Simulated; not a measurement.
Reactions of C₂H₆F₂OSi (`OC[SiH](F)CF`).

Calculated with an electronic-structure code (gas phase, PBE0-D4/def2-TZVP geometries, no zero-point term in ΔE). CBS: MP2 limit from def2 TZ/QZ plus the TZ coupled-cluster correction, frozen cores. This one scheme is used for every species. Functionals use def2-TZVPP. Scalar relativity is left out up to krypton. One conformer a species, not always the lowest.

| reaction | CCSD(T)/CBS(def2) (kcal/mol) |
| --- | --- |
| `OC[SiH](F)CF` + `[F][ZnH]` → `OC[SiH2]F` + `F[CH2][Zn][F]` | 5.4 |
| `OC[SiH](F)CF` + `N[SiH](O)F` → `N[SiH](F)OCF` + `OC[SiH2]F` | 9.1 |
| `OC[SiH](F)CF` + `C#CS` → `C#CSCO` + `FC[SiH2]F` | 3.7 |
| `OC[SiH](F)CF` + `N[SiH2]S` → `OCN[SiH2]S` + `FC[SiH2]F` | ? |
| `OC[SiH](F)CF` + `OBCCl` → `FC[SiH](F)Cl` + `OBCCO` | -33.3 |
| `OC[SiH](F)CF` + `FCOC(F)F` → `FCC(F)OC(F)F` + `OC[SiH2]F` | ? |
| `OC[SiH](F)CF` + `COBO` → `C[SiH](F)CF` + `OBOCO` | -15.5 |

Task: Fill in the missing values. (Estimate.)

Result: Computed: `OC[SiH](F)CF` + `N[SiH2]S` → `OCN[SiH2]S` + `FC[SiH2]F`: +5.9 kcal/mol; `OC[SiH](F)CF` + `FCOC(F)F` → `FCC(F)OC(F)F` + `OC[SiH2]F`: +0.8 kcal/mol.

Largest T1 diagnostic: 0.018, for `[F][ZnH]`.

Wall-clock times of runs on species here: CCSD(T)/def2-TZVPP single point (17 runs), 3.2 s to 5.3 min each. They ran on 2 to 4 threads of various AMD EPYC, Arm Neoverse and Intel Xeon processors (where recorded), plus one NVIDIA H100 GPU for 2 of the runs. Some shared hosts and GPUs; development build.
